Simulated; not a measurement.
Species: No53+. Configuration: [Kr] 4d10 4f3 (the NIST ground configuration).

Method: non-relativistic Kohn-Sham, TPSS, spin-polarised, spherical densities, point nucleus; open shells are filled with parallel spins first (spin-orbit coupling, left out, can overturn this in heavy ions); meta-GGA in the generalised Kohn-Sham scheme; relativity is left out, which matters for an element this heavy; computed with a radial shooting solver on a logarithmic mesh with Libxc functionals.

Energy parts (Ry):
| part | energy |
|---|---|
| total | -61704.5295 |
| kinetic | 61698.4629 |
| electron-nucleus | -136276.8952 |
| Hartree | 13686.8381 |
| exchange-correlation | -812.9353 |

Orbitals (lengths in bohr, moments of r in powers of bohr):
orbital,occ.,eigenvalue (Ry),<1/r>
1s up,1,-9342.177,101.5
1s down,1,-9342.178,101.5
2s up,1,-1810.203,24.17
2s down,1,-1810.181,24.17
2p up,3,-1762.710,24.21
2p down,3,-1762.696,24.21
3s up,1,-607.3499,9.707
3s down,1,-606.7630,9.715
3p up,3,-584.2802,9.668
3p down,3,-583.7500,9.676
3d up,5,-541.6278,9.605
3d down,5,-541.2444,9.612
4s up,1,-277.0480,4.802
4s down,1,-276.5666,4.795
4p up,3,-266.0773,4.748
4p down,3,-265.5706,4.740
4d up,5,-246.1673,4.648
4d down,5,-245.5881,4.639
4f up,3,-220.4867,4.488
4f down,0,-219.7282,4.483

The highest occupied level is 4f up at -2999.9 eV. Spin moment in Bohr magnetons: 3.

Cost: the calculation behind this took 0.22 s of wall time on one thread (processor not recorded).
